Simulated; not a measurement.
Consider the ligand exchange at the Si–O bond: `CC[SiH2]O[SiH3]` + `N[SiH](N)Cl` → `N[SiH](Cl)N[SiH3]` + `CC[SiH2]O`.

Program: an electronic-structure code. Geometries: PBE0-D4/def2-TZVP. ΔE: electronic, gas phase. CCSD(T)/CBS is the MP2 limit (def2-TZVPP, def2-QZVPP) plus CCSD(T) − MP2 in def2-TZVPP, frozen cores. DFT in def2-TZVPP. B3LYP here is the variant with VWN-RPA as its local correlation; programs differ in this. Each species was taken in one conformer, which may not be the lowest.

Q: Is it downhill or uphill in electronic energy at CCSD(T)/CBS, and by how much? (Estimate.)

A: Computed: Uphill: ΔE = +52.4 kJ/mol.

Q: What do these levels give: B3LYP-D4, ωB97M-V, B2PLYP, PBE, r2SCAN, PBE0, HF/def2-TZVPP, MP2/def2-TZVPP, CCSD/def2-TZVPP, HF/def2-QZVPP, SCS-MP2/def2-QZVPP, HF/CBS(def2)? (Estimate.)

A: the program gave: B3LYP-D4 55.2, ωB97M-V 51.2, B2PLYP 55.7, PBE 47.1, r2SCAN 52.6, PBE0 49.9, HF/def2-TZVPP 67.5, MP2/def2-TZVPP 50.9, CCSD/def2-TZVPP 54.1, HF/def2-QZVPP 69.1, SCS-MP2/def2-QZVPP 55.2, HF/CBS(def2) 69.3 kJ/mol.

Largest T1 diagnostic among the species: 0.010.

In def2-TZVPP, CCSD(T) changes the Hartree–Fock value by −16.0 kJ/mol (the triples alone add −2.6 kJ/mol) and MP2 changes it by −16.6 kJ/mol.

Wall-clock times of runs on species here: PBE0-D4/def2-TZVP vibrational analysis (2 runs), 65 s to 2.4 min each. They ran on 2 to 4 threads of Intel Xeon Platinum 8581C (where recorded). Some shared hosts; development build.
